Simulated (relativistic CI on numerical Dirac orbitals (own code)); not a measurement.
**Energy levels of Cf LIX**

Method of calculation: Dirac-Coulomb-Breit CI, separate exchange-only KLI orbitals for each configuration, a model potential for QED, unscaled Slater integrals (own radial code, finite nucleus).

Configuration list (outside the closed core [Ar] 3d10): 4s2.4p6.4d4, 4s2.4p6.4d3.4f, 4s2.4p5.4d5, 4s.4p6.4d5, 4s.4p6.4d4.4f, 4s2.4p6.4d3.5s, 4s2.4p6.4d3.5d, 4s2.4p6.4d3.5g, 4p6.4d6, 4p5.4d7, 4s2.4p6.4d2.5s2, 4s2.4p6.4d.4f.5s2, 4s.4p6.4d2.4f.5s2, 4s2.4p6.4d.5s2.5d. Double excitations out of closed p, d and f shells are left out; levels of such configurations are missing from the list, as are those of other unlisted configurations, and high levels can miss mixing partners.

The lowest level is 4s2.4p6.4d4 3P_0, with 61 % of that term; Hund's rules for 4s2.4p6.4d4 give 5D with J = 0, of which the calculation keeps J, while another term leads.

```
No.  Configuration  Term  J  E (10³ cm⁻¹)   %  Next component (%)  Landé g
  1    4s2.4p6.4d4    3P  0           0.0  61               23 5D         
  2    4s2.4p6.4d4    5D  1         603.1  53               47 3P    1.492
  3    4s2.4p6.4d4    3F  4         665.6  27               26 1G    1.051
  4    4s2.4p6.4d4    5D  2         683.5  24               21 1D    1.171
  5    4s2.4p6.4d4    3F  3         697.6  32               20 3G    1.091
  6    4s2.4p6.4d4    5D  2        1247.1  60               14 3P    1.340
  7    4s2.4p6.4d4    5D  0        1249.2  68               24 1S         
  8    4s2.4p6.4d4    3H  4        1267.5  41               31 5D    1.131
  9    4s2.4p6.4d4    5D  3        1274.8  47               27 3G    1.193
 10    4s2.4p6.4d4    3H  5        1295.1  65               35 3G    1.082
 11    4s2.4p6.4d4    1I  6        1312.6  56               44 3H    1.063
 12    4s2.4p6.4d4    3D  1        1319.8  46               37 3P    1.026
 13    4s2.4p6.4d4    3F  3        1331.3  45               24 3G    1.041
 14    4s2.4p6.4d4    3G  4        1339.8  50               42 1G    1.031
 15    4s2.4p6.4d4    3F  2        1346.9  34               29 3P    1.064
 16    4s2.4p6.4d4    3F  2        1409.0  55               27 3P    0.958
 17    4s2.4p6.4d4    3F  4        1434.1  64               31 1G    1.169
 18    4s2.4p6.4d4    1D  2        1499.5  53               23 3P    1.080
 19    4s2.4p6.4d4    1S  0        1586.8  58               42 3P         
 20    4s2.4p6.4d4    5D  4        1913.8  43               23 3H    1.181
 21    4s2.4p6.4d4    3F  3        1918.3  39               38 5D    1.233
 22    4s2.4p6.4d4    3D  1        1942.9  42               30 3P    1.070
 23    4s2.4p6.4d4    3G  5        1954.4  65               35 3H    1.133
 24    4s2.4p6.4d4    3H  6        1958.8  56               44 1I    1.085
 25    4s2.4p6.4d4    3F  2        1991.7  45               35 3P    1.051
 26    4s2.4p6.4d4    3D  3        2001.5  37               28 1F    1.083
 27    4s2.4p6.4d4    1S  0        2034.2  64               30 3P         
 28    4s2.4p6.4d4    3P  1        2072.8  86               11 3D    1.378
 29    4s2.4p6.4d4    3F  3        2075.0  62               34 1F    1.055
 30    4s2.4p6.4d4    1G  4        2078.4  60               25 3F    1.051
 31    4s2.4p6.4d4    1D  2        2092.3  52               27 3P    1.115
 32    4s2.4p6.4d4    3F  4        2611.9  45               20 1G    1.173
 33    4s2.4p6.4d4    1D  2        2656.4  28               27 3P    1.148
 34    4p5.4d5(2D)   3F°  4        2682.5  29              27 5D°    1.294
 35    4p5.4d5(2D)   3P°  2        2714.5  23              18 3D°    1.237
 36    4s2.4p6.4d4    3P  0        2773.2  59               37 1S         
 37    4p5.4d5(2D)   3D°  3        2775.5  29              18 5P°    1.274
 38    4p5.4d5(2F)   3D°  1        2824.0  26              14 3P°    0.914
 39     4d3(2D).4f   3H°  4        3011.5  41              29 5I°    0.807
 40     4d3(2D).4f   3F°  2        3040.0  37              17 3D°    0.850
 41     4d3(2D).4f   3G°  3        3097.2  39              23 5H°    0.807
 42     4d3(2D).4f   3P°  2        3227.0  15              14 3D°    1.347
 43    4p5.4d5(6S)   7P°  4        3252.6  29              19 5D°    1.315
 44     4d3(2D).4f   3H°  5        3263.2  20              15 3G°    1.050
 45     4d3(2D).4f   3F°  3        3275.5  12              12 3D°    1.207
```

Energies count from the lowest computed level; ° marks odd parity. Percentages are summed over parent terms; the parents shown are those of the largest component, closed shells are left out there.

The mean weight of the leading LS term, summed over parents, in these 45 levels is 45 %, and that of the leading jj configuration (from the same eigenvectors) 96 %, so jj coupling describes them better and the LS labels are nominal.

At this charge energies of transitions that change n are usually good to better than 1 %, and those within a shell (Δn = 0) to a few per cent.

LS names give the leading component of a level, which can be under half, so a name can repeat, a term be missing and a line seem to break the LS rules.

Run time: the calculation behind this took 1.3 s of wall time on one thread of Intel Xeon 6975P-C (Granite Rapids). The host was shared with other jobs.
